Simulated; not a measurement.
Reaction (ligand exchange at a Ge–N bond): `C=[N][GeH]([F])[Cl]` + CH₃NH₂ → `C[NH][GeH]([F])[Cl]` + `C=N`

Gas-phase electronic energies from the program, PBE0-D4/def2-TZVP geometries. CBS: MP2 limit from def2 TZ/QZ plus the TZ coupled-cluster correction, frozen cores. This one scheme is used for every species. DFT in def2-TZVPP. B3LYP here is the variant with VWN-RPA as its local correlation; programs differ in this. For Ge outer-core shells are correlated without core-valence functions, which leaves a few kJ/mol of doubt a bond. Scalar relativity is left out up to krypton. One conformer a species, not always the lowest.

`C=[N][GeH]([F])[Cl]`:

```xyz
8

C     0.799    0.841    1.046
N    -0.180    0.961    0.263
Ge   -0.675   -0.407   -0.855
F    -2.257   -0.877   -0.357
Cl    0.563   -2.142   -0.608
H     1.061    1.679    1.700
H     1.428   -0.056    1.133
H    -0.740    0.001   -2.322
```

CH₃NH₂:

```xyz
7

C     0.077   -0.537    0.168
N    -0.347    0.705   -0.455
H     0.878   -0.440    0.915
H     0.424   -1.229   -0.603
H    -0.779   -1.008    0.657
H     0.430    1.153   -0.924
H    -0.683    1.357    0.242
```

`C[NH][GeH]([F])[Cl]`:

Cartesian coordinates in Å:
```
C -0.834 0.960 -0.703
N 0.478 0.405 -0.417
Ge 0.620 -1.114 0.541
F 2.315 -1.404 0.688
Cl -0.091 -0.945 2.565
H -1.309 1.449 0.156
H -1.504 0.166 -1.046
H -0.760 1.686 -1.516
H 1.155 1.107 -0.155
H -0.071 -2.308 -0.112
```

`C=N`:

Z-matrix (Å, degrees):
```
C
N 1 1.261
H 1 1.096 2 124.9
H 1 1.092 2 118.8 3 -180.0
H 2 1.021 1 111.0 3 -0.0
```

```csv
level,ΔE (kJ/mol)
CAM-B3LYP-D4,-8.3
PBE,-4.7
B3LYP,-5.7
BHLYP,-7.3
LC-ωPBE,-9.4
HF/def2-TZVPP,-8.4
SCS-MP2/def2-TZVPP,-9.3
CCSD(T)/def2-TZVPP,-10.2
```

Q: What does CCSD(T)/CBS give? (Estimate.)

A: The calculation gave: -9.3 kJ/mol. The listed levels differ from it by 1.0, 4.6, 3.6, 2.0, -0.1, 0.9, 0.0, -0.9 kJ/mol.

Q: What do rigid-rotor, harmonic-oscillator terms from PBE0-D4/def2-TZVP frequencies (298.15 K, 1 bar) make of the CCSD(T)/CBS value? (Best estimate.)

A: The calculation gave: ΔZPE = -1.1 kJ/mol, ΔH = -9.6 kJ/mol, ΔS = 7 J/(mol·K), ΔG = -11.6 kJ/mol. Modes under 50 cm⁻¹ make the entropy rough.

Largest T1 diagnostic among the species: 0.012.

Leaving LDA and LC-ωPBE aside and taking each functional with its dispersion term where it has one, the values, not all of them listed here, spread over 3.6 kJ/mol, from ωB97X-V to B97M-V. At CCSD(T), def2-SVP lies −4.6 kJ/mol from the extrapolated value and def2-TZVPP −0.9 kJ/mol.

CCSD(T)/CBS has its own doubt, a few kJ/mol and more with outer-core shells, so smaller differences from it don't rank the levels.

Wall times of runs on species here (5 to 10 atoms): PBE0-D4/def2-TZVPP single point (4 runs), 0.8 to 6 s each on 2 to 4 threads; CAM-B3LYP-D4/def2-TZVPP single point (4 runs), 1.2 to 6.5 s each on 2 to 4 threads; B3LYP-D4/def2-TZVPP single point (4 runs), 0.95 to 8 s each on 2 to 4 threads; B97M-V/def2-TZVPP single point (4 runs), 3.1 to 13 s each on 2 to 4 threads; CCSD(T)/def2-TZVPP single point (4 runs), 2.5 to 39 s each on 2 to 4 threads, plus one NVIDIA H100 GPU for one of the runs; PBE0-D4/def2-TZVP vibrational analysis (4 runs), 11 to 96 s each on 2 to 4 threads, plus one NVIDIA H100 GPU for one of the runs. They ran on AMD EPYC 7R13 or Intel Xeon 6975P-C (where recorded). Some hosts and some GPUs were shared with other jobs. The program was a development build.
